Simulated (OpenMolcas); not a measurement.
# Ni2+: input and output

Ni2+ with 6 ligands (cyanide (C-bound)) in trigonal antiprismatic coordination (D3d) at 2.07 Å, a polar angle of 55.8° against the regular 54.74°. A charge of +0.667 e stands 2.6 Å behind each ligand. Ligand basis ANO-RCC-VDZP. With inversion symmetry the input lists one of each pair of outer charges.

Input:

```
&GATEWAY
Coord
13

Ni 0.0 0.0 0.0
C 0.000000 1.712672 1.162606
N 0.000000 2.672430 1.814115
C -1.483218 -0.856336 1.162606
N -2.314393 -1.336215 1.814115
C 1.483218 -0.856336 1.162606
N 2.314393 -1.336215 1.814115
C 0.000000 -1.712672 -1.162606
N 0.000000 -2.672430 -1.814115
C 1.483218 0.856336 -1.162606
N 2.314393 1.336215 -1.814115
C -1.483218 0.856336 -1.162606
N -2.314393 1.336215 -1.814115
Basis=Ni.ANO-RCC-VTZP,C.ANO-RCC-VDZP,N.ANO-RCC-VDZP
Group=XYZ
NoMove
AngMom=0.0 0.0 0.0
AMFI
RICD
XField
3 Angstrom 0
0.000000 4.823613 3.274393 0.666667
4.177373 -2.411806 3.274393 0.666667
4.177373 2.411806 -3.274393 0.666667
&SEWARD
* reference wave functions (RASSCF and RASSI steps not shown): 8 electrons in 5 orbitals (3d)
>>> COPY JOB001 $Project.JobIph
&CASPT2
Multistate=10 1 2 3 4 5 6 7 8 9 10
NoMult
Frozen=8 9
IPEA=0.25
Imaginary=0.1
MaxIter=60
WThr=0.0 0.3 0.05
PrWF=0.5
NoMix
>>> COPY JOB002 $Project.JobIph
&CASPT2
Multistate=15 1 2 3 4 5 6 7 8 9 10 11 12 13 14 15
NoMult
Frozen=8 9
IPEA=0.25
Imaginary=0.1
MaxIter=60
WThr=0.0 0.3 0.05
PrWF=0.5
NoMix
```

Launched by
```bash
OMP_NUM_THREADS=1 MOLCAS_MEM=2457 MOLCAS_PROJECT=a pymolcas a.inp > a.log  # once for each step of the input, in one work folder
```

Output, cut to the results:

```
--- CASPT2 ---
Orbital specifications:
      -----------------------

      Symmetry species                           1   2
                                                ag  au
      Frozen orbitals                            8   9
      Inactive orbitals                         16  18
      Active orbitals                            5   0
      Secondary orbitals                        85  86
      Deleted orbitals                           0   0
      Number of basis functions                114 113
Type of calculation                        SS-CASPT2
      Fock operator                              state-specific
      IPEA shift                                 0.25
      Real shift                                 0.00
      Imaginary shift                            0.10
      The input orbitals will be transformed to quasi-canonical
Reference energy:       -2074.4904138599
      E2 (Non-variational):      -2.5418360241
      Shift correction:          -0.0033827616
      E2 (Variational):          -2.5452187857
      Total energy:           -2077.0356326456
      Residual norm:              0.0000002051
      Reference weight:           0.55913
      Contributions to the CASPT2 correlation energy
      Active & Virtual Only:         -0.2825346719
      One Inactive Excited:          -0.3901206403
      Two Inactive Excited:          -1.8691807119
Reference energy:       -2074.4313134654
      E2 (Non-variational):      -2.5269666618
      Shift correction:          -0.0034036557
      E2 (Variational):          -2.5303703176
      Total energy:           -2076.9616837830
      Residual norm:              0.0000003101
      Reference weight:           0.56003
      Contributions to the CASPT2 correlation energy
      Active & Virtual Only:         -0.2793716060
      One Inactive Excited:          -0.3843869437
      Two Inactive Excited:          -1.8632081122
::    CASPT2 Root  1     Total energy:  -2077.03563265
::    CASPT2 Root  2     Total energy:  -2076.96168378
::    CASPT2 Root  3     Total energy:  -2076.95969135
::    CASPT2 Root  4     Total energy:  -2076.95960214
::    CASPT2 Root  5     Total energy:  -2076.91438620
::    CASPT2 Root  6     Total energy:  -2076.91393947
::    CASPT2 Root  7     Total energy:  -2076.90866036
::    CASPT2 Root  8     Total energy:  -2076.85717941
::    CASPT2 Root  9     Total energy:  -2076.85590344
::    CASPT2 Root 10     Total energy:  -2076.85617353
--- CASPT2 ---
Orbital specifications:
      -----------------------

      Symmetry species                           1   2
                                                ag  au
      Frozen orbitals                            8   9
      Inactive orbitals                         16  18
      Active orbitals                            5   0
      Secondary orbitals                        85  86
      Deleted orbitals                           0   0
      Number of basis functions                114 113
Type of calculation                        SS-CASPT2
      Fock operator                              state-specific
      IPEA shift                                 0.25
      Real shift                                 0.00
      Imaginary shift                            0.10
      The input orbitals will be transformed to quasi-canonical
Reference energy:       -2074.4074914859
      E2 (Non-variational):      -2.5738291146
      Shift correction:          -0.0034875223
      E2 (Variational):          -2.5773166368
      Total energy:           -2076.9848081228
      Residual norm:              0.0000002752
      Reference weight:           0.55483
      Contributions to the CASPT2 correlation energy
      Active & Virtual Only:         -0.2887133228
      One Inactive Excited:          -0.4076907812
      Two Inactive Excited:          -1.8774250105
Reference energy:       -2074.4074914842
      E2 (Non-variational):      -2.5737874267
      Shift correction:          -0.0034872721
      E2 (Variational):          -2.5772746989
      Total energy:           -2076.9847661830
      Residual norm:              0.0000002840
      Reference weight:           0.55482
      Contributions to the CASPT2 correlation energy
      Active & Virtual Only:         -0.2887743178
      One Inactive Excited:          -0.4075944661
      Two Inactive Excited:          -1.8774186428
::    CASPT2 Root  1     Total energy:  -2076.98480812
::    CASPT2 Root  2     Total energy:  -2076.98476618
::    CASPT2 Root  3     Total energy:  -2076.92342388
::    CASPT2 Root  4     Total energy:  -2076.90288455
::    CASPT2 Root  5     Total energy:  -2076.90325217
::    CASPT2 Root  6     Total energy:  -2076.91869624
::    CASPT2 Root  7     Total energy:  -2076.88115539
::    CASPT2 Root  8     Total energy:  -2076.87965636
::    CASPT2 Root  9     Total energy:  -2076.87915728
::    CASPT2 Root 10     Total energy:  -2076.79857308
::    CASPT2 Root 11     Total energy:  -2076.79854975
::    CASPT2 Root 12     Total energy:  -2076.79813522
::    CASPT2 Root 13     Total energy:  -2076.79826636
::    CASPT2 Root 14     Total energy:  -2076.79758177
::    CASPT2 Root 15     Total energy:  -2076.70923275
```

Spin-orbit levels above the lowest (labels of D3, the rotations of D3d), with the averaged single-state CASPT2 energies on the diagonal:

```csv
E (cm-1),Degeneracy,Label,2S+1,g
0,1,A1,3,
1,2,E,3,0.00 0.00 4.28
11080,2,E,1,0.00 0.00 0.16
16170,1,A2,3,
16230,2,E,3,0.00 0.00 3.92
16560,2,E,3,0.00 0.00 4.98
16780,2,E,3,0.00 0.00 1.09
16870,1,A1,3,
16960,1,A2,3,
24480,1,A1,1 (89 %),
25500,1,A1,1 (85 %),
26370,1,A2,3,
26550,1,A1,3 (77 %),
26640,2,E,3,0.00 0.00 1.56
27120,2,E,3,0.00 0.00 1.89
28070,2,E,3,0.00 0.00 3.10
28150,1,A1,3,
29120,2,E,1,0.00 0.00 0.57
34000,1,A2,1,
34380,2,E,1,0.00 0.00 1.06
```

Roots that are degenerate in the reference are averaged as groups; the widest CASPT2 spread within a group is 110 cm-1 (the 2-fold group of multiplicity 1 near 34300 cm-1 above the lowest state of its run). Shifts and gaps below about the spread of the groups concerned are not significant. Over all roots computed the reference weight is 0.55 to 0.56; a low but even weight reflects the number of correlated electrons. A single d shell leaves out the double-shell effect, which counts most for late 3d ions, where the CASPT2 field can be off either way by tens of per cent. Ligand-to-metal charge-transfer states are missing. With cyanide B can be far above the real value. With no ligand orbital active B as a rule stays too high, so bands that hang on it stand too high and its fall with covalency is understated. With one d shell and no ligand orbital active, 10Dq can be off by tens of per cent for divalent 3d ions, low with halides held by bare charges and at times high in hosts, and the orbital part of g and χT goes as 1/10Dq. No π* orbital is active, which lowers the field, and the bond length is a model value, so 10Dq can be off either way by tens of per cent, and charge-transfer states below the high d-d states are missing. Free-ion shares, where given, are those of the reference states; single-state CASPT2 does not remix them. No measured value stands beside these numbers; the geometry is a model, was not optimised and need not be the one that this ion takes.

The CASPT2 steps took 7.8 min on 1 thread of Arm Neoverse V1, on a shared host; the integral step is not counted.

With an even number of electrons the g values are those of a degenerate or nearly degenerate non-Kramers pair.
